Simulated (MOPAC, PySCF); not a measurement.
CH$_{3}$BCl$_{2}$, SMILES `CB(Cl)Cl`, neutral singlet in the gas phase. 

Cartesian coordinates (Å):
SMILES: CB(Cl)Cl
```xyz
7

C     -0.7518    -0.1324    -0.0416
B      0.7856     0.1111     0.0092
Cl     1.9305    -1.2142     0.0329
Cl     1.4297     1.7405     0.0843
H     -1.2414     0.5730    -0.7175
H     -1.1599     0.0640     0.9575
H     -1.0119    -1.1542    -0.3184
```
Charge 0, multiplicity 1.

All levels are single points at this geometry (ωB97X-D3(BJ)/def2-TZVP); Pople sets use spherical d functions. Orbital energies aren't observables, and empty levels follow the basis.

```csv
level,HOMO (eV),LUMO (eV),gap (eV),dipole (D),"vertical IE, Delta-SCF (eV)"
PBE-D3(BJ)/def2-TZVP in PySCF,-7.52,-2.19,5.33,1.34,–
ωB97X-D3(BJ)/def2-TZVP in PySCF,-11.45,1.00,12.45,1.45,–
B3LYP/3-21G in PySCF,-8.75,-1.47,7.29,1.94,–
B3LYP/LANL2DZ in PySCF,-8.81,-1.44,7.37,1.97,–
SVWN5/6-31G* in PySCF,-7.51,-2.23,5.28,1.59,–
HF/3-21G in PySCF,-12.51,2.32,14.83,2.31,–
HF/STO-3G in PySCF,-11.00,5.32,16.32,2.14,–
PM3 in MOPAC,-10.44,-0.02,10.41,1.09,–
PM7 in MOPAC,-11.15,-1.47,9.68,2.00,–
```
